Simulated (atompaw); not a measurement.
**F: PAW (atompaw) pseudisation with LDA (PW92), non-relativistic reference atom.**

fluorine (F), PAW, made with atompaw 4.2.0.5 (LDA (PW92), non-relativistic). Core none, reference 1s2 2s1.5 2p5.5. Waves: 1s (bound): rc 0.40 bohr; 2s (bound): rc 0.35 bohr; 2p (bound): rc 0.95 bohr; 2p channel at -0.4 Ry: rc 0.95 bohr; 3d channel at 0.35 Ry: rc 0.95 bohr. Local part: vpsmatchnc scheme with l = 3 at 0 Ry, radius 0.65 bohr. Core correction: none. Augmentation charge: gaussian compensation charge, radius 0.85 bohr; PAW radius 0.95 bohr; waves and projectors: custom rrkj vanderbiltortho.

All-electron outer shells of the reference configuration (LDA (PW92), non-relativistic, ld1.x):

```json
{"shell": "1s", "level (eV)": "-658.48", "outermost node (bohr)": "–", "outermost maximum (bohr)": "0.12"}
{"shell": "2s", "level (eV)": "-29.81", "outermost node (bohr)": "0.24", "outermost maximum (bohr)": "0.77"}
{"shell": "2p", "level (eV)": "-11.51", "outermost node (bohr)": "–", "outermost maximum (bohr)": "0.71"}
```

Problem. Does the generator finish with these settings?

Solution. No. atompaw 4.2.0.5 stopped with "atompaw: The overlap operator has at least one negative eigenvalue!": the overlap operator built from these waves and projectors is not positive definite.

The atompaw run behind this lasted 0.4 s of wall time on one thread (processor not recorded).
